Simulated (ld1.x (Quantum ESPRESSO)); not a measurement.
PW91 RRKJ dataset for Se (Z = 34), scalar-relativistic all-electron reference.

The input file (ld1.x (Quantum ESPRESSO) 7.5):

```
&input
   title='Se', zed=34., rel=1, dft='PW91', iswitch=3,
   config='[Ar] 3d10 4s2 4p4 4d-2',
   nld=3, rlderiv=1.60, eminld=-3.0, emaxld=5.0, deld=0.02
 /
 &inputp
   pseudotype=2, tm=.false., lloc=1,
   nlcc=.true., new_core_ps=.true., rcore=0.70,
   file_pseudopw='Se.UPF', file_wfcaegen='ae.wfc', file_wfcncgen='nc.wfc', file_beta='beta', file_chi='chi'
 /
3
4S  1  0   2.00   0.00  1.25  1.25  0.0
4D  3  2  -2.00  -0.10  1.10  1.10  0.0
4P  2  1   4.00   0.00  1.45  1.45  0.0
 &test
   configts(1)='4s2 4p4'
 /
```

Command:

```bash
ld1.x < Se.in > Se.out
```

Resulting log (shortened: banner, matrices, multipoles, cross overlaps and the repeated all-electron block are left out):

```
[... start of the log left out ...]
     Exc  =    -176.665834 Ry,     -88.332917 Ha,   -2403.661121 eV

     normalization and overlap integrals

     s(1S/1S) =  1.000000  <r> =   0.0441  <r2> =    0.0026  r(max) =   0.0287
     s(2S/2S) =  1.000000  <r> =   0.1959  <r2> =    0.0453  r(max) =   0.1651
     s(2P/2P) =  1.000000  <r> =   0.1711  <r2> =    0.0358  r(max) =   0.1318
     s(3S/3S) =  1.000000  <r> =   0.5741  <r2> =    0.3795  r(max) =   0.5021
     s(3P/3P) =  1.000000  <r> =   0.5896  <r2> =    0.4079  r(max) =   0.5021
     s(3D/3D) =  1.000000  <r> =   0.6306  <r2> =    0.4978  r(max) =   0.4544
     s(4S/4S) =  1.000000  <r> =   1.7930  <r2> =    3.6983  r(max) =   1.5085
     s(4P/4P) =  1.000000  <r> =   2.3006  <r2> =    6.2741  r(max) =   1.7970

     ------------------------ End of All-electron run ------------------------

     --------------------- Generating NC pseudopotential ---------------------

      Generating local pot.: lloc=1, matching radius rcloc =   1.4500

      Computing core charge for nlcc:

       r > 0.70 : true rho core
      Core charge pseudized with two Bessel functions
      Integrated core pseudo-charge :  21.20
     Message from routine compute phi:
     negative determinant

      ld=   0.698524 f2ae  2.671961 faenor  0.192570
           0        1212        1211   99.349056813927490

 %%%%%%%%%%%%%%%%%%%%%%%%%%%%%%%%%%%%%%%%%%%%%%%%%%%%%%%%%%%%%%%%%%%%%%%%%%%%%%
     Error in routine compute_chi (1):
     n is too large
 %%%%%%%%%%%%%%%%%%%%%%%%%%%%%%%%%%%%%%%%%%%%%%%%%%%%%%%%%%%%%%%%%%%%%%%%%%%%%%

     stopping ...
```

The run stopped because the Bessel-function wave could not be built (negative determinant in compute_phi), and the routine for χ then failed on it.

The run took about 0.08 s on one core of a shared server CPU.
